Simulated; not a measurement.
Values are calculated unless marked as measured or tabulated.
Ac II, configuration [Rn] 7s2 (the NIST ground configuration). Level of theory: Dirac Kohn-Sham, PBEsol, spin-unpolarised, spherical densities, point nucleus (a radial shooting solver on a logarithmic mesh with Libxc functionals). Some entries of the table are withheld. Estimate them.

orbital,occ.,eigenvalue (hartree),<r> (bohr)
1s1/2,2,-3927.157,0.01432
2s1/2,2,-724.4106,(1)
2p1/2,2,-697.6735,0.04833
2p3/2,4,-578.2481,0.05815
3s1/2,2,-180.7877,0.1546
3p1/2,2,-168.6764,0.1455
3p3/2,4,-141.4076,0.1633
3d3/2,4,-122.0395,0.1411
3d5/2,6,-116.4153,0.1463
4s1/2,2,(2),0.3375
4p1/2,2,-39.69983,0.3366
4p3/2,4,-32.71096,0.3725
4d3/2,4,-24.06889,0.3711
4d5/2,6,-22.77390,0.3820
4f5/2,6,-11.44541,0.3761
4f7/2,8,-11.11924,0.3817
5s1/2,2,-9.87324,0.7146
5p1/2,2,-7.84499,0.7478
5p3/2,4,-6.27354,0.8282
5d3/2,4,-3.32477,0.9451
5d5/2,6,-3.09758,0.9747
6s1/2,2,-1.74460,1.598
6p1/2,2,-1.17971,1.797
6p3/2,4,-0.92759,2.026
7s1/2,2,-0.34191,3.924

Answer. 
(1) 2s1/2 <r> (bohr): 0.05942
(2) 4s1/2 eigenvalue (hartree): -45.09091

The run behind this took 0.21 s of wall time on one thread (processor not recorded).
